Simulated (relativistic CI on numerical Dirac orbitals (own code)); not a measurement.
The 69-electron sequence from Ac²⁰⁺ to Lr³⁴⁺

Computed by Dirac-Coulomb-Breit CI, orbitals from a KLI potential per configuration, model QED, unscaled Slater integrals (own radial code, finite nucleus).

CI space (outside the closed core [Kr] 4d10): 4f14.5s2.5p6.5d, 4f14.5s2.5p6.6s, 4f14.5s2.5p6.5f, 4f14.5s2.5p5.5d2, 4f14.5s2.5p6.6p, 4f13.5s2.5p6.6s2, 4f14.5s.5p6.5d2. Double excitations out of closed p, d and f shells are left out; levels of such configurations are missing from the list, as are those of other unlisted configurations, and high levels can miss mixing partners.

Energies above each ion's lowest level, in eV. Levels are followed by their leading LS label, which can pass from one level to another where the coupling changes.

| Ion | 4f14.5s2.5p6.5d 2D_3/2 | 4f14.5s2.5p6.5d 2D_5/2 | 4f14.5s2.5p5.5d2 4D°_1/2 | 4f14.5s2.5p5.5d2 4D°_3/2 | 4f14.5s2.5p5.5d2 4F°_5/2 | 4f14.5s2.5p5.5d2 4D°_5/2 | 4f14.5s2.5p5.5d2 4G°_9/2 |
| --- | --- | --- | --- | --- | --- | --- | --- |
| Ac²⁰⁺ | 0 | 8.4458 | 86.489 | 86.621 | 88.569 | 93.756 | 95.715 |
| Th²¹⁺ | 0 | 9.2431 | 89.781 | 89.869 | 91.881 | 97.727 | 99.745 |
| Pa²²⁺ | 0 | 10.087 | 93.077 | 93.116 | 95.193 | 101.75 | 103.82 |
| Cm²⁷⁺ | 0 | 15.067 | 109.64 | 109.39 | 111.79 | 122.67 | 125.01 |
| Bk²⁸⁺ | 0 | 16.228 | 112.97 | 112.65 | 115.13 | 127.03 | 129.42 |
| Cf²⁹⁺ | 0 | 17.449 | 116.3 | 115.92 | 118.47 | 131.46 | 133.9 |
| Es³⁰⁺ | 0 | 18.73 | 119.65 | 119.2 | 121.81 | 135.96 | 138.45 |
| Fm³¹⁺ | 0 | 20.076 | 123 | 122.48 | 125.16 | 140.53 | 143.07 |
| Md³²⁺ | 0 | 21.486 | 126.37 | 125.77 | 128.52 | 145.17 | 147.75 |
| No³³⁺ | 0 | 22.964 | 129.73 | 129.06 | 131.88 | 149.88 | 152.51 |
| Lr³⁴⁺ | 0 | 24.512 | 133.11 | 132.36 | 135.25 | 154.68 | 157.35 |

The lowest level keeps the configuration 4f14.5s2.5p6.5d and J = 3/2 throughout.

Between Z = 100 and 103 the energy of 4f14.5s2.5p6.5d 2D_5/2 follows a local power law Z^6.8. For orientation: electrostatic splittings inside a shell grow about linearly with the screened charge, excitations that change n as its square, and fine structure as its fourth power; written in Z itself the exponents are larger, since the screened charge grows faster in proportion.

Timing: 11 timed runs behind this needed 0.36 to 0.59 s of wall time each (median 0.38 s), on one thread of Intel Xeon 6975P-C (Granite Rapids). The hosts were shared with other jobs, which can slow a run.
